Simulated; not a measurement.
`[NH2][Sn]([F])([Cl])[Cl]` + HCl → `[NH2][Sn]([Cl])([Cl])[Cl]` + H–F at 500 K and 1 bar (ligand exchange at the Sn–F bond).

Calculated with an electronic-structure code (gas phase, PBE0-D4/def2-TZVP geometries, no zero-point term in ΔE). CBS: MP2 limit from def2 TZ/QZ plus the TZ coupled-cluster correction, frozen cores. This one scheme is used for every species. Elements past krypton have def2 core potentials. For Sn outer-core shells are correlated without core-valence functions, which leaves a few kJ/mol of doubt a bond. One conformer a species, not always the lowest.

```csv
species,CCSD(T)/CBS energy (Eh),H − E (kJ/mol),S (J/(mol·K))
`[NH2][Sn]([F])([Cl])[Cl]`,-1289.42050,125.4,451.6
HCl,-460.38127,32.5,201.9
`[NH2][Sn]([Cl])([Cl])[Cl]`,-1649.42005,124.6,461.4
H–F,-100.39570,39.4,188.7
```

H − E and S are ideal-gas, rigid-rotor, harmonic terms from PBE0-D4/def2-TZVP, for one conformer and one mirror image of each species. 1 Eh = 2625.50 kJ/mol, R = 8.31446 J/(mol·K).

**Question.** By hand: ΔE, ΔH, ΔS and ΔG.

**Answer.** ΔE = (-1649.42005) + (-100.39570) − (-1289.42050) − (-460.38127) = -0.01398 Eh = -36.7 kJ/mol. Δ(H − E) = 124.6 + 39.4 − 125.4 − 32.5 = 6.1, so ΔH = -30.6 kJ/mol. ΔS = 461.4 + 188.7 − 451.6 − 201.9 = -3.4 J/(mol·K). ΔG = -30.6 − 500 × (-3.4)/1000 = -28.9 kJ/mol.

**Question.** By hand: the equilibrium constant, and the temperature at which ΔG would vanish if ΔH and ΔS stayed fixed.

**Answer.** log₁₀ K = −ΔG/(RT ln 10) = 3.0. ΔG = 0 at ΔH/ΔS = 9000 K, far beyond where these terms or the molecules hold.

The number of gas molecules stays the same, so ΔS is small and ΔH decides. A doubt of 5 kJ/mol in ΔE shifts log₁₀ K by 0.5 here. Other conformers and mirror images would add mixing entropy, several J/(mol·K) or more a flexible species. Modes under 60 cm⁻¹, often nearly free rotors, make the harmonic entropy too high. These are equilibria of isolated gas molecules and say nothing of rates. Largest T1 diagnostic: 0.012 (customary marks: 0.02 for closed shells, 0.045 for open ones).

Wall times of runs on species here (2 to 7 atoms): PBE0-D4/def2-TZVP relaxation (4 runs), 0.65 s to 2.3 min each; PBE0-D4/def2-TZVP vibrational analysis (4 runs), 1.2 s to 8.9 min each. They ran on 2 to 4 threads of Arm Neoverse V1 (where recorded). Some hosts were shared with other jobs. The program was a development build.
